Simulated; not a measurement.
C2H5BBrF, relaxed with RKS PBE-D4/def2-SVP from a rough embedded geometry. The force threshold is 0.03 eV/Å; the program also tests the step.

Charge 0, multiplicity 1. The bonds changed during the relaxation, so this is another structure than the one it started from.

Start:

```xyz
10

B    -0.917   -0.554    0.927
C     0.022   -0.470   -0.286
C     0.538    0.963   -0.432
F    -0.648   -0.869   -1.468
Br    1.526   -1.681   -0.063
H    -0.497   -0.328    2.069
H    -2.037   -0.925    0.850
H     1.167    1.245    0.398
H     1.166    0.971   -1.377
H    -0.320    1.648   -0.618
```

Problem. By how much does the energy fall, and how many steps does the optimiser take? (Best estimate.)

Solution. Computed: 67.84 kJ/mol, in 11 steps, 1 of them rejected.

Problem. Which bonds change most? (Estimate.)

Solution. The program gave: B1–Br5 from 2.867 to 2.194 Å; C2–Br5 from 1.944 to 2.239 Å; C2–F4 from 1.415 to 1.337 Å; C2–C3 from 1.530 to 1.494 Å.

Problem. Give the relaxed structure. (Estimate.)

Solution. Computed: 
```xyz
10

B    -0.769   -0.791    0.972
C    -0.242   -0.181   -0.368
C     0.598    1.040   -0.553
F    -0.792   -0.575   -1.521
Br    1.064   -1.840    0.378
H    -0.511   -0.188    1.995
H    -1.693   -1.574    0.908
H     1.176    1.268    0.359
H     1.271    0.959   -1.429
H    -0.102    1.883   -0.743
```
